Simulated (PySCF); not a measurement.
## Electron correlation in Am⁷⁷⁺ (americium, charge +77)

[Ar], closed-shell 1S. Calculation: PySCF 2.14, in an even-tempered Gaussian basis (16 s from 27 bohr⁻², ratio 2.5; 13 p from 36 bohr⁻², ratio 2.5; 4 d from 140 bohr⁻², ratio 2.7; 4 f from 210 bohr⁻², ratio 2.7); the spin-free X2C one-electron Hamiltonian (Gaussian nucleus). Frozen: 1s2; 16 electrons correlated; the 18 highest virtual orbitals of each spin left out.

```
  level  correlation energy (mhartree)
   CCSD                        -764.40
    (T)                          -0.43
CCSD(T)                        -764.83
```

Diagnostics: T1 = 9.1e-05, D1 = 0.0002, largest double amplitude 0.009.

Is a single reference adequate?

Yes, within this model without spin-orbit coupling: T1 lies below 0.03 and no double amplitude reaches 0.07.

At this charge the one-electron X2C treatment keeps the bare 1/r₁₂, with no two-electron picture change or Breit term. The effect here is smaller than on the frozen 1s shell; and a scalar Hamiltonian misses the large spin-orbit splitting of the p shells.
